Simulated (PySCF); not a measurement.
Compound: C6H8O.
Bonds: C1–C2 (double), C2–O3, O3–C4, C4–C5 (double), C4–C6, C6–C7 (double). Hydrogens: H8, H9 on C1; H10 on C2; H11, H12 on C5; H13 on C6; H14, H15 on C7.

All values: CAM-B3LYP/def2-SVPD (PySCF, non-relativistic), on one gas-phase PBE0-D3(BJ)/def2-SVP geometry that isn't relaxed in the solvent. The solvent is an IEF-PCM continuum (van der Waals radii × 1.2). The model holds no explicit solvent molecules, cavitation or dispersion.

Gas phase at CAM-B3LYP/def2-SVPD: HOMO -7.85 eV, LUMO 0.13 eV, dipole 0.70 D.

Task: What does the continuum do to the energy, the frontier levels and the dipole at CAM-B3LYP/def2-SVPD in tetrahydrofuran and dimethylsulfoxide?

Result: 
```csv
solvent,ε,E(solvent) − E(gas) (kcal/mol),polarisation term (kcal/mol),distortion of the solute (kcal/mol),HOMO (eV),LUMO (eV),dipole (D)
tetrahydrofuran,7.426,-2.77,-3.07,0.30,-7.85,0.14,1.04
dimethylsulfoxide,46.83,-3.44,-3.93,0.49,-7.86,0.13,1.15
```

The first energy column is the sum of the next two and covers electrostatics alone. From tetrahydrofuran to dimethylsulfoxide the lowering changes by a factor 1.24, Onsager's factor (ε − 1)/(2ε + 1) by 1.19 and ε itself by 6.3.

Task: How does the static polarisability (CAM-B3LYP/def2-SVPD, frozen core, with the continuum's full static response) change?

Result: 
```
           medium  isotropic (au)  principal values (au)  ⟨r²⟩ of the electrons (bohr²)
              gas            83.8      54.6, 95.2, 101.4                          893.3
  tetrahydrofuran           108.7     70.6, 118.9, 136.5                          892.1
dimethylsulfoxide           115.4     76.0, 123.7, 146.3                          891.8
```

The isotropic value in dimethylsulfoxide is 1.38 times the gas-phase one; no cavity-field correction is applied. ⟨r²⟩ is taken about the centre of nuclear charge.

Shape of the structure used: `[CH2:1]=[CH:2][O:3][C:4](=[CH2:5])[CH:6]=[CH2:7]`: C1–C2–O3–C4 -149°, C2–O3–C4–C5 21°, O3–C4–C6–C7 2°.

Timing: 3 timed runs behind this (TDDFT CAM-B3LYP/def2-SVPD; inputs of 15 atoms) needed 29 to 36 s of wall time each, on one thread of Intel Xeon Platinum 8488C. The hosts were shared with other jobs.
